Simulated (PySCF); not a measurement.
Electronic structure of Cm(85+) (curium, charge +85) at the LDA level

Configuration: [Ne] 3s1, 2S determinant. All numbers are calculated (PySCF 2.14, no relativity, point nucleus, in an uncontracted even-tempered set (16 s from 32 bohr⁻², ratio 2.5; 10 p from 42 bohr⁻², ratio 2.5; 4 d from 150 bohr⁻², ratio 2.7; 4 f from 230 bohr⁻², ratio 2.7)).

```json
{
 "Total energy": "-18025.15 hartree",
 "One-electron energy": "-18924.60 hartree",
 "Hartree (Coulomb) energy": "1055.47 hartree",
 "Exchange-correlation energy": "-156.01 hartree",
 "Kinetic energy": "18023.82676 hartree",
 "⟨S²⟩": "0.7500",
 "⟨L²⟩": "0.000",
 "Sum of ⟨r⟩": "0.6397 bohr",
 "Sum of ⟨r²⟩": "0.05810 bohr²",
 "Density at the nucleus (Gaussians lack the cusp)": "624000 bohr⁻³",
 "Spin density at the nucleus": "8970 bohr⁻³"
}
```

| shell | electrons | mean orbital energy (hartree) | rms radius, mean of both spins (bohr) |
| --- | --- | --- | --- |
| 1s α | 1 | -4344.85353 | 0.0182 |
| 1s β | 1 | -4344.64378 | 0.0182 |
| 2s α | 1 | -1000.86063 | 0.0701 |
| 2s β | 1 | -1000.61913 | 0.0701 |
| 2p α | 3 | -983.65132 | 0.0599 |
| 2p β | 3 | -983.45012 | 0.0599 |
| 3s α | 1 | -428.97535 | 0.161 |

A non-relativistic calculation at this Z misses sizeable relativistic shifts. Spin-orbit coupling, which splits the p, d and f shells strongly at this Z, is absent.
